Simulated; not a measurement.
Species: Cs20+. Configuration: [Ar] 3d10 4p5 4d2 (not the ground configuration). Calculated with a radial shooting solver on a logarithmic mesh with Libxc functionals: scalar-relativistic Kohn-Sham, BP86, spin-polarised, spherical densities, finite nucleus; open shells are filled with parallel spins first (spin-orbit coupling, left out, can overturn this in heavy ions); Fermi nuclear charge, rms radius 4.8041 fm.

Radial electron density D(r) = 4 pi r^2 rho(r):

```
   r/bohr * D(r) (the largest magnitude, 92.5, reaches the edge; | marks zero)
 0.001921 |   *
 0.002442 |     *
 0.003129 |        *
 0.004009 |           *
 0.005138 |                *
 0.006584 |                      *
 0.008437 |                            *
  0.01081 |                                   *
  0.01374 |                                       *
  0.01761 |                                          *
  0.02257 |                                         *
  0.02892 |                                      *
  0.03706 |                                    *
   0.0475 |                                        *
  0.06086 |                                                 *
  0.07737 |                                                      *
  0.09915 |                                                  *
   0.1271 |                                         *
   0.1628 |                                      *
   0.2086 |                                            *
   0.2674 |                                          *
   0.3426 |                           *
   0.4356 |              *
   0.5582 |         *
   0.7153 |       *
   0.9166 |  *
    1.175 |*
    1.505 *
    1.929 *
```

D(r) has 3 maxima, at r = 0.0183, 0.0805, 0.232 bohr, and minima at 0.0353, 0.153 bohr, inside which lie 1.97, 11.13 electrons.

The run behind this took 0.2 s on one thread (processor not recorded).
